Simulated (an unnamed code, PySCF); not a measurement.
Al(F)(OH)2(OH2) (AlFH₄O₃), SMILES O.[Al]([OH])([F])[OH] (of its parts, which are bonded in the computed structure), neutral, multiplicity 1.

The structure is a stationary point at B3LYP-D3(BJ)/def2-SVP. The structure was generated by enumeration; whether it is a known compound was not checked. Other conformers were not sampled.

Vertical ionisation energy (IE) and electron affinity (EA) in eV. Rows of orbital energies are one-electron estimates. Where ΔSCF, EOM or ADC give a negative EA the extra electron is unbound and the value depends on the basis.

| level | IE | EA |
|---|---|---|
| −ε(HOMO), −ε(LUMO), B3LYP/def2-TZVP (PySCF) | 8.30 | 0.61 |
| −ε(HOMO), −ε(LUMO), PBE/def2-TZVP (PySCF) | 6.84 | 1.12 |
| ΔSCF, CAM-B3LYP/def2-SVPD (unnamed code), final states of multiplicity 2 and 2 | 11.52 | -0.54 |
| ΔSCF, PBE/def2-SVPD (unnamed code), final states of multiplicity 2 and 2 | 10.58 | -0.28 |

Question: What vertical singlet–triplet gap does ΔSCF give with CAM-B3LYP/def2-SVPD (unnamed code) and with PBE/def2-SVPD (unnamed code)? (The exact figures need the calculation; the answer reports its results.)

Answer: 7.37 and 6.24 eV (triplet above singlet where positive).
